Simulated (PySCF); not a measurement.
Assigning NMR signals

Bonds (- single, = double, # triple, : aromatic): C1-O2, O2-C3, C3-O4, O4-C5, C5-C6, C6-C7, C3-Si8, Si8-C9, C7-C5. C1 carries H10, H11, H12; C3 carries H13; C5 carries H14; C6 carries H15, H16; C7 carries H17, H18; Si8 carries H19, H20; C9 carries H21, H22, H23. Stereochemistry as in CO[C@H](OC1CC1)[SiH2]C. H16, H17 are cis to O4 on the ring; H20 is pro-R; H19 is pro-S; H15, H18 are trans to O4 on the ring.

[PySCF 2.14: shieldings: GIAO PBE0/pcSseg-1; GFN2-xTB geometry; averaged over atoms made equivalent by symmetry, fast rotation or ring inversion; no solvent; no relativistic terms; single conformer]

Chemical shifts δ = σref − σ; 13C (σ = 186.93 ppm) and 1H (σ = 31.72 ppm) against TMS, all at this level.

Task: Assign these signals to the numbered atoms. 13C{1H} NMR (computed): δ 109.2, 64.7, 62.0, 10.3, 9.1, -11.4.

Result: 
| δ (ppm) | atoms | environment | reason |
| --- | --- | --- | --- |
| 109.2 | C3 | sp3 carbon bearing two oxygens | 2 electronegative neighbours deshield it |
| 64.7 | C1 | methyl carbon bonded to O | deshielded by the electronegative neighbour |
| 62.0 | C5 | three-membered-ring carbon | the inductive effect lowers its shielding |
| 10.3 | C6 | three-membered-ring carbon | – |
| 9.1 | C7 | three-membered-ring carbon | – |
| -11.4 | C9 | methyl carbon bonded to Si | an electropositive neighbour leaves it electron-rich and shielded |

C6 and C7 lie closer than the usual error of such a calculation, so a measured spectrum could show them in the other order.

Task: Assign these signals to the numbered atoms. 1H NMR (300 MHz, computed): δ 4.53 (m, 1H), 4.02 (m, 1H), 3.99 (m, 1H), 3.94 (s, 3H), 3.05 (m, 1H), 0.89 (m, 1H), 0.80 (m, 1H), 0.68 (m, 1H), 0.34 (m, 1H), 0.19 (m, 3H).

Result: 
4.53 → H13, hydrogen on an sp3 carbon bearing two oxygens: its carbon carries O, hence the downfield position
4.02 → H20, hydrogen on a silicon bonded to 2 C
3.99 → H19, hydrogen on a silicon bonded to 2 C
3.94 → H10/H11/H12, hydrogen on a methyl carbon bonded to O: its carbon carries O, hence the downfield position
3.05 → H14, hydrogen on a three-membered-ring carbon: its carbon carries O, hence the downfield position
0.89 → H17, hydrogen on a three-membered-ring carbon
0.80 → H16, hydrogen on a three-membered-ring carbon
0.68 → H18, hydrogen on a three-membered-ring carbon
0.34 → H15, hydrogen on a three-membered-ring carbon
0.19 → H21/H22/H23, hydrogen on a methyl carbon bonded to Si: an electropositive neighbour shields it, as in TMS itself

H20 and H19; H19 and H10/H11/H12; H17 and H16 lie closer than the usual error of such a calculation, so a measured spectrum could show them in the other order.

Shifts are as computed. Against solution values, carbons near 30 ppm lie about +3 ppm off and those near 130 ppm about +5 ppm. Of 1309 compounds with measured shifts, 239 miss one by over three times the rms of a fit or turn the order of signals round; such compounds aren't used in these exercises. No couplings were computed; multiplicities are counted from neighbouring protons, with m where these are inequivalent, close in shift, in a saturated or five-membered ring or joined by F or P, and br s for small geminal =CH2 splittings.

Time and hardware: the PBE0/pcSseg-1 NMR shielding run behind this (23 atoms in its input) took 88 s on one thread of Arm Neoverse N1, with a peak memory of 1.1 GiB. The host was shared with other jobs, which can slow a run.
